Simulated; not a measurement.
Reactions of `B[SiH](C)BF`.

Computed with an electronic-structure code on PBE0-D4/def2-TZVP structures; ΔE is electronic, products minus reactants. CBS: MP2 limit from def2 TZ/QZ plus the TZ coupled-cluster correction, frozen cores. This one scheme is used for every species. DFT in def2-TZVPP. For Ge outer-core shells are correlated without core-valence functions, which leaves a few kJ/mol of doubt a bond. Scalar relativity is left out up to krypton. Each species was taken in one conformer, which may not be the lowest.

```tsv
reaction	CCSD(T)/CBS(def2) (kJ/mol)
`B[SiH](C)BF` + `C[N](C)[GeH3]` → `C[N]([GeH3])BF` + `B[SiH](C)C`	-236
`B[SiH](C)BF` + `C[Si](C)(C)O` → `C[Si](C)(C)OBF` + `B[SiH2]C`	-182
`B[SiH](C)BF` + `C=NCF` → `B[SiH](C)N=C` + `FBCF`	-82
`B[SiH](C)BF` + `C=C(O)Cl` → `B[SiH](C)Cl` + `C=C(O)BF`	-209
`B[SiH](C)BF` + `O[SiH2]S` → `O[SiH2]SBF` + `B[SiH2]C`	?
`B[SiH](C)BF` + `NC[SiH2]Cl` → `NC[SiH2]BF` + `B[SiH](C)Cl`	9
`B[SiH](C)BF` + H₂S → `FBS` + `B[SiH2]C`	?
`B[SiH](C)BF` + `BCCO` → `B[SiH](C)CO` + `BCBF`	-64
`B[SiH](C)BF` + `[SiH3][O][GeH3]` → `FB[O][GeH3]` + `B[SiH](C)[SiH3]`	?
`B[SiH](C)BF` + `N[SiH2][SiH2][SiH3]` → `C[SiH](N)BF` + `B[SiH2][SiH2][SiH3]`	-10
```

Problem. Fill in the missing values. (An estimate is asked.)

Solution. Computed: `B[SiH](C)BF` + `O[SiH2]S` → `O[SiH2]SBF` + `B[SiH2]C`: -99.1 kJ/mol; `B[SiH](C)BF` + H₂S → `FBS` + `B[SiH2]C`: -102.7 kJ/mol; `B[SiH](C)BF` + `[SiH3][O][GeH3]` → `FB[O][GeH3]` + `B[SiH](C)[SiH3]`: -87.9 kJ/mol.

Largest T1 diagnostic: 0.014, for `B[SiH2][SiH2][SiH3]`.

Wall times of runs on species here (3 to 17 atoms): PBE0-D4/def2-TZVPP single point (28 runs), 0.25 to 9 s each on 2 to 4 threads, plus one NVIDIA H100 GPU for one of the runs; PBE0-D4/def2-TZVP vibrational analysis (20 runs), 2.9 s to 3.4 min each on 2 to 4 threads, plus one NVIDIA H100 GPU for one of the runs. They ran on various AMD EPYC, Arm Neoverse and Intel Xeon processors (where recorded). Some hosts and some GPUs were shared with other jobs. The program was a development build.
